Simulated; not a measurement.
A nudged elastic band was laid between two geometries of CH$_{6}$B$_{2}$S (10 atoms, charge 0, multiplicity 1).

These are results of RKS B3LYP/def2-SVP, not measurements.

```json
{
  "movable images": "5",
  "climbing image": "yes",
  "spring": "5.0 eV/Å²",
  "optimiser": "quadratic models (default)",
  "start path": "IDPP",
  "force threshold": "0.03 eV/Å",
  "iteration limit": "60",
  "end points": "relaxed"
}
```

Initial state:

```xyz
10
Properties=species:S:1:pos:R:3
B -0.786 1.302 -0.084
C -0.377 -0.029 0.617
B 1.020 -0.443 0.021
S 1.314 -1.811 -1.095
H -1.663 1.329 -0.915
H -0.202 2.329 0.168
H -0.161 0.203 1.679
H -1.131 -0.826 0.534
H 2.020 0.182 0.274
H 0.049 -2.289 -1.196
```

Final state:

```xyz
10
Properties=species:S:1:pos:R:3
B -0.788 1.294 -0.085
C -0.631 -0.209 0.296
B 0.547 -0.772 -0.583
S 2.185 -1.186 0.010
H -1.239 1.608 -1.161
H -0.430 2.171 0.666
H -0.479 -0.379 1.373
H -1.527 -0.749 -0.068
H 0.421 -0.940 -1.770
H 2.025 -0.890 1.324
```

**Question.** Which bonds break or form, and what moves?

**Answer.** No bond is made or broken. The dihedral H8–C2–B3–S4 goes from 17 to -139°. The two ends are copies of one structure, up to a mirror image or an exchange of like atoms.

**Question.** Give the energies along the band, and the barrier.

**Answer.** It converged. The highest image is number 3 of 0 to 6, 9.7 kJ/mol above the ends, which have the same energy within 2 meV. A vibrational analysis at the climbing image gives one clearly imaginary mode, 101i cm⁻¹: a first-order saddle point.

```
image  path coordinate (Å)  energy (kJ/mol)  dihedral H8–C2–B3–S4 (°)
    0                 0.00              0.0                        17
    1                 0.92              1.9                        -6
    2                 1.84              6.9                       -31
    3                 2.76              9.7                       -58
    4                 3.68              6.8                       -86
    5                 4.61              1.8                      -113
    6                 5.54              0.0                      -139
```

**Question.** What is the geometry of the highest image?

**Answer.** 
```xyz
10
Properties=species:S:1:pos:R:3:forces:R:3
B -0.714 1.491 -0.009 0.00 0.00 0.00
C -0.540 -0.017 0.306 0.00 -0.02 0.01
B 0.852 -0.409 -0.357 -0.02 0.00 -0.01
S 1.576 -2.045 -0.309 0.00 0.00 0.01
H -1.237 1.853 -1.037 0.00 0.00 0.00
H -0.255 2.334 0.727 0.00 0.00 0.00
H -0.462 -0.261 1.381 0.00 0.00 0.00
H -1.305 -0.676 -0.142 0.01 0.01 0.00
H 1.550 0.369 -0.962 0.00 0.01 0.00
H 0.619 -2.690 0.405 0.00 0.00 0.00
```

**Question.** What are the harmonic wavenumbers there?

**Answer.** 101i, 134, 253, 297, 448, 611, 696, 752, 863, 929, 949, 959, 1044, 1081, 1104, 1206, 1250, 1398, 2555, 2596, 2638, 2643, 3023, 3075 cm⁻¹.

Run time: 110 s on 1 thread of Arm Neoverse V2, on a shared host, peak memory 0.17 GiB.
